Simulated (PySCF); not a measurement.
Delta-SCF ions had no search for a lower state. Excitations are Tamm–Dancoff values on a coarser integration grid. The basis has no diffuse functions, so Rydberg states are missing or too high.

Cartesian coordinates (Å):
```xyz
12

C     -1.9855    -0.3883     0.3129
C     -1.0138     0.1660    -0.4011
C      0.2223     0.7826     0.1549
Si     1.7251    -0.3226    -0.1256
H     -2.8444    -0.8459    -0.1626
H     -1.9552    -0.4024     1.3980
H     -1.0896     0.1505    -1.4869
H      0.4267     1.7474    -0.3218
H      0.1226     0.9614     1.2296
H      1.5717    -1.5900     0.6348
H      2.9672     0.3653     0.3217
H      1.8552    -0.6449    -1.5722
```
Charge 0, multiplicity 1.

Question: What vertical ionisation energy (Delta-SCF), S1–T1 gap (TDA), brightest of the four lowest singlets (TDA), dipole moment and S1 oscillator strength does PBE0-D3(BJ)/def2-TZVP (PySCF) give?

Answer: 
```json
{
 "vertical ionisation energy (Delta-SCF)": "9.24 eV",
 "S1–T1 gap (TDA)": "2.58 eV",
 "brightest of the four lowest singlets (TDA)": "7.11 eV",
 "dipole_moment": "0.58 D",
 "S1 oscillator strength": "0.052"
}
```
